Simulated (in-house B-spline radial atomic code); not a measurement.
Checks on a self-consistent run for Po36+, [Ne] 3s1 3p6 3d10 4s2 4p6 4d10 4f3. Computed with a radial B-spline atomic code at the basis-set limit: Dirac-Hartree-Fock, average of configuration, Fermi nucleus of rms radius 5.5628 fm.

```json
{"orbital": "1s1/2", "q": "2", "ε (Eh)": "-3500.74714", "<1/r>": "105.132", "<r²>": "0.000335586", "small-component weight": "0.10329"}
{"orbital": "2s1/2", "q": "2", "ε (Eh)": "-682.34320", "<1/r>": "26.1106", "<r²>": "0.00501846", "small-component weight": "0.023932"}
{"orbital": "2p1/2", "q": "2", "ε (Eh)": "-657.25838", "<1/r>": "26.0413", "<r²>": "0.00352251", "small-component weight": "0.024024"}
{"orbital": "2p3/2", "q": "4", "ε (Eh)": "-566.75401", "<1/r>": "20.5215", "<r²>": "0.00469394", "small-component weight": "0.020999"}
{"orbital": "3s1/2", "q": "1", "ε (Eh)": "-208.71892", "<1/r>": "9.64611", "<r²>": "0.0321068", "small-component weight": "0.0082135"}
{"orbital": "3p1/2", "q": "2", "ε (Eh)": "-196.86998", "<1/r>": "9.56351", "<r²>": "0.0289293", "small-component weight": "0.008174"}
{"orbital": "3p3/2", "q": "4", "ε (Eh)": "-175.91958", "<1/r>": "8.1231", "<r²>": "0.0348996", "small-component weight": "0.0073219"}
{"orbital": "3d3/2", "q": "4", "ε (Eh)": "-158.22154", "<1/r>": "8.00126", "<r²>": "0.0264055", "small-component weight": "0.0071661"}
{"orbital": "3d5/2", "q": "6", "ε (Eh)": "-153.82748", "<1/r>": "7.68704", "<r²>": "0.0279911", "small-component weight": "0.0069411"}
{"orbital": "4s1/2", "q": "2", "ε (Eh)": "-85.11662", "<1/r>": "4.37584", "<r²>": "0.137636", "small-component weight": "0.0032457"}
{"orbital": "4p1/2", "q": "2", "ε (Eh)": "-80.12759", "<1/r>": "4.26447", "<r²>": "0.136645", "small-component weight": "0.0031315"}
{"orbital": "4p3/2", "q": "4", "ε (Eh)": "-74.01245", "<1/r>": "3.79705", "<r²>": "0.157507", "small-component weight": "0.0028681"}
{"orbital": "4d3/2", "q": "4", "ε (Eh)": "-65.80278", "<1/r>": "3.64994", "<r²>": "0.152342", "small-component weight": "0.0026944"}
{"orbital": "4d5/2", "q": "6", "ε (Eh)": "-64.56882", "<1/r>": "3.54333", "<r²>": "0.158666", "small-component weight": "0.0026198"}
{"orbital": "4f5/2", "q": "1.2857", "ε (Eh)": "-55.15758", "<1/r>": "3.36183", "<r²>": "0.135679", "small-component weight": "0.0023776"}
{"orbital": "4f7/2", "q": "1.7143", "ε (Eh)": "-54.82099", "<1/r>": "3.32351", "<r²>": "0.13816", "small-component weight": "0.0023491"}
```

Electron-electron repulsion V_ee = 5108.9782 hartree.

**Question.** What total energy follows from the eigenvalues?

**Answer.** The eigenvalues count the repulsion twice, so E = Σqε - V_ee = -16251.760 - 5108.978 = -21360.738 hartree; the run printed -21360.738.

**Question.** Does the Dirac virial theorem hold?

**Answer.** For a point nucleus E = -2c²Σq·w, with w the small-component weight. Here Σq·w = 0.56844 and c = 137.0360, so the ratio E/(-2c²Σq·w) is 1.000529; the finite nucleus accounts for the departure from 1.

**Question.** What diamagnetic shielding (Lamb formula) and susceptibility (Langevin formula) do the radii give?

**Answer.** σ = (α²/3)Σq<1/r> = 614.396/(3·137.036²) = 10906 ppm, and χ = -0.79199×10⁻⁶·Σq<r²> = -2.923×10⁻⁶ cm³/mol with Σq<r²> = 3.6909 bohr². Both are non-relativistic formulas without the paramagnetism of open shells; for so heavy an element the full relativistic shielding is larger by tens of per cent.

The calculation behind this took 0.46 s of wall time on one thread (processor not recorded).
